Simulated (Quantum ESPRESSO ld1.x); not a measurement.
Question: Coherent X-ray form factor from a spherical all-electron density. All-electron calculation, scalar-relativistic Kohn-Sham, revPBE, spin-unpolarised, spherical densities, point nucleus. Program: ld1.x of Quantum ESPRESSO 7.5.

| sin(theta)/lambda (1/angstrom) | f0 (electrons) |
|---|---|
| 0.05 | 73.805 |
| 0.1 | 73.226 |
| 0.15 | 72.281 |
| 0.2 | 70.999 |
| 0.25 | 69.417 |
| 0.3 | 67.580 |
| 0.4 | 63.340 |
| 0.5 | 58.681 |
| 0.6 | 53.962 |
| 0.8 | 45.327 |
| 1 | 38.402 |
| 1.25 | 31.850 |
| 1.5 | 26.781 |
| 2 | 19.467 |

The species is in the configuration that NIST lists as its ground one. Which atom or ion scatters so?

Answer: The californium ion Cf24+, [Xe] 4f14 5d6. Extrapolating in s^2 from the first two rows gives f0(0) = 74.0, near the electron count 74; among species with that count, the fall with angle is slower the higher Z, and the table is that of Z = 98; from so few rows the species is fixed only to a neighbour or two.

Time and hardware: the run behind this took 0.81 s of wall time on one thread of Intel Xeon at 2.6 GHz. The host was shared with other jobs, which can slow a run.
